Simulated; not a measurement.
Results of a calculation; reference values are marked as such.
Species: No. Configuration: [Rn] 5f13 7s2 7p1 (not the ground configuration).

Code: a radial shooting solver on a logarithmic mesh with Libxc functionals. Model: non-relativistic Kohn-Sham, PBEsol, spin-unpolarised, spherical densities, point nucleus; relativity is left out, which matters for an element this heavy.

Energy parts (eV):
part                       energy
total                  -892207.45
kinetic                 892031.02
electron-nucleus      -2117232.55
Hartree                 346881.32
exchange-correlation    -13887.25

Orbitals (lengths in bohr, moments of r in powers of bohr; <r^-3> diverges for s and p1/2; r(90%) holds 90 % of the orbital's charge):
| orbital | occ. | eigenvalue (eV) | <r^-3> | r(90%) |
|---|---|---|---|---|
| 1s | 2 | -124439.8 | - | 0.0263 |
| 2s | 2 | -22039.06 | - | 0.0945 |
| 2p | 6 | -21399.68 | 38830 | 0.0838 |
| 3s | 2 | -5742.128 | - | 0.222 |
| 3p | 6 | -5421.642 | 8990 | 0.214 |
| 3d | 10 | -4822.136 | 1655 | 0.191 |
| 4s | 2 | -1525.223 | - | 0.454 |
| 4p | 6 | -1371.718 | 2442 | 0.455 |
| 4d | 10 | -1083.828 | 419.1 | 0.455 |
| 4f | 14 | -680.3662 | 114.3 | 0.443 |
| 5s | 2 | -337.2583 | - | 0.903 |
| 5p | 6 | -273.8348 | 634.8 | 0.940 |
| 5d | 10 | -160.6524 | 93.52 | 1.04 |
| 5f | 13 | -25.1157 | 15.32 | 1.47 |
| 6s | 2 | -47.4956 | - | 2.07 |
| 6p | 6 | -29.8732 | 92.74 | 2.35 |
| 7s | 2 | -5.0004 | - | 5.84 |
| 7p | 1 | -2.2915 | 6.895 | 7.48 |

The highest occupied level is 7p at -2.291 eV. Virial ratio -V/T = 2.00020.

The calculation behind this needed 0.15 s on one thread (processor not recorded).
